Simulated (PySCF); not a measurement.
A geometry optimisation on Pd(PH3)2(C2F4), `F[C]1(F)=[C](F)(F)->[Pd]<-1(<-[PH3])<-[PH3]`.

Method: PBE0-D3(BJ)/def2-SVP geometry optimisation, gas phase, def2 core potentials past Kr (PySCF 2.14.0). Start geometry: GFN2-xTB. The input is one job of a driver script: a line of settings, then coordinates in Å.

Input:
```
{"job": {"xc": "PBE0", "basis": "def2-SVP", "d3": "d3bj", "grid": 1, "maxiter": 30, "shake": 0.03, "kind": "geom"}, "charge": 0, "multiplicity": 1}
Pd     0.071100    -0.138470     0.085710
P      2.324830     0.160660    -0.081580
H      3.143160    -0.891880     0.144700
H      3.247780     1.128430     0.523810
H      2.817170     0.398300    -1.384580
P     -0.973700     2.096990     0.179300
H     -0.379030     3.336230     0.351710
H     -1.944620     2.307790     1.079170
H     -1.726510     2.451190    -0.864040
C     -0.357820    -1.996850    -0.005620
F      0.050300    -2.733700     1.044190
F      0.037970    -2.567760    -1.182940
C     -1.636590    -1.219910     0.013570
F     -2.351290    -1.258940     1.191280
F     -2.355500    -1.148200    -1.050690
```

Output:
```
step   0  E = -1288.44137392  max force = 0.064575
step   1  E = -1288.46679880  max force = 0.026712
step   2  E = -1288.47002595  max force = 0.011239
step   3  E = -1288.47076350  max force = 0.005393
step   4  E = -1288.47101049  max force = 0.001635
step   5  E = -1288.47106829  max force = 0.001564
step   6  E = -1288.47110444  max force = 0.000854
step   7  E = -1288.47111403  max force = 0.001052
step   8  E = -1288.47111414  max force = 0.001141
step   9  E = -1288.47111948  max force = 0.001149
step  10  E = -1288.47113239  max force = 0.000761
step  11  E = -1288.47114124  max force = 0.000836
step  12  E = -1288.47115143  max force = 0.000728
step  13  E = -1288.47116349  max force = 0.001269
step  14  E = -1288.47117536  max force = 0.001405
step  15  E = -1288.47118659  max force = 0.001036
step  16  E = -1288.47119555  max force = 0.000538
step  17  E = -1288.47120091  max force = 0.000409
optimisation converged
```

Energies in Eh; «max force» is the largest Cartesian gradient component in Eh/bohr.

Q: Give the first gradient maximum in eV/Å.

A: With 1 Eh/bohr = 51.422 eV/Å, 3.321 eV/Å.

Q: How much energy does the optimisation release, in kcal/mol?

A: E(step 0) − E(last step) = 0.029827 Eh, which is 18.7 kcal/mol.

Main results: final energy -1288.47120 Eh after 17 steps; dipole 5.58 D.

Time: 4.2 min of wall time; peak memory 0.86 GiB. Hardware: one thread of an Intel Xeon 6975P-C, shared host with 192 logical CPUs at a one-minute load of 38.
Labels such as C1 count atoms from 1, the log's own numbers from 0.
